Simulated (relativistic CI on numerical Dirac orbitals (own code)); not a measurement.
# What each ingredient does to the levels of Rn LIII

Base calculation: Dirac-Coulomb-Breit CI, orbitals from a KLI potential per configuration, QED by a radiative potential, unscaled Slater integrals.

Configuration list (outside the closed core [Ar] 3d10): 4s2 4p4, 4s 4p5, 4s2 4p3 4d, 4p6, 4s2 4p3 4f, 4s 4p4 4d, 4s 4p4 4f, 4p5 4d, 4s2 4p2 4d 4f, 4s 4p3 4d2, 4p5 4f, 4s 4p3 4f2, 4p4 4d 4f, 4s2 4p3 5s, 4p5 5s, 4s2 4p2 4f 5s, 4s2 4p3 5p, 4s 4p3 4d 5s, 4s2 4p3 5d, 4s 4p4 5s, 4s2 4p3 5f, 4s 4p4 5p, 4s2 4p3 5g, 4p4 4f 5s, 4s 4p4 5d, 4s 4p4 5f, 4s2 4p3 6s, 4s2 4p2 4d2, 4s2 4p 4d3, 4s2 4p 4d2 4f, 4s 4p2 4d3, 4s 4p2 4d2 4f, 4s2 4p 4d2 5s, 4s2 4p2 4f2, 4s2 4p 4d 4f2, 4s2 4p 4f3, 4s 4p2 4d 4f2, 4s 4p2 4f3, 4s2 4p 4f2 5s, 4s2 4p2 5s2, 4s2 4p 4d 5s2, 4s2 4p 4f 5s2, 4s 4p2 4d 5s2, 4s 4p2 4f 5s2. Double excitations out of closed p, d and f shells are left out; levels of such configurations are missing from the list, as are those of other unlisted configurations, and high levels can miss mixing partners. These lack a partner that the ground configuration has and come out too high: 4s2 4p3 5p, 4s2 4p3 5d, 4s 4p4 5s, 4s2 4p3 5f, 4s 4p4 5p.

The lowest level and the first level of each name with at least 55 % of one term (blank where a level has no safe partner in the second run):

| Level | Base (eV) | Shift (eV) |
| --- | --- | --- |
| 4s2 4p4 3P_2 | 0.000 | 0.000 |
| 4s2 4p4 1S_0 | 11.278 | 0.000 |
| 4s2 4p3 4d 3P°_0 | 200.242 | +0.215 |
| 4s2 4p4 3P_1 | 209.341 | +0.001 |
| 4s2 4p4 1D_2 | 214.878 | +0.002 |
| 4s 4p5 3P°_2 | 344.999 | +0.082 |
| 4s2 4p2 4d2 3P_0 | 411.518 | +0.412 |
| 4s2 4p4 3P_0 | 428.595 | +0.004 |
| 4s2 4p3 4d 3G°_5 | 453.972 | +0.217 |
| 4s2 4p3 4f 3D_1 | 480.155 | +1.845 |
| 4s 4p4 4d 3D_1 | 552.128 | +0.297 |
| 4s 4p5 3P°_0 | 557.468 | +0.090 |

At this charge energies of transitions that change n are usually good to better than 1 %, and those within a shell (Δn = 0) to a few per cent.

Task: One thing was changed in a second run, which moved the levels as shown. Which?
A. configuration mixing switched off
B. QED terms removed
C. one mean potential for all configurations
D. P86 correlation estimate
E. Breit term removed

Result: D. P86 correlation estimate. A correlation estimate moves all levels of a configuration together before mixing; mixed levels move by a weighted share.

LS names give the leading component of a level, which can be under half, so a name can repeat, a term be missing and a line seem to break the LS rules.

Timing: two timed runs behind this took 16 s of wall time each, on one thread of Intel Xeon 6975P-C (Granite Rapids). The hosts were shared with other jobs, which can slow a run.
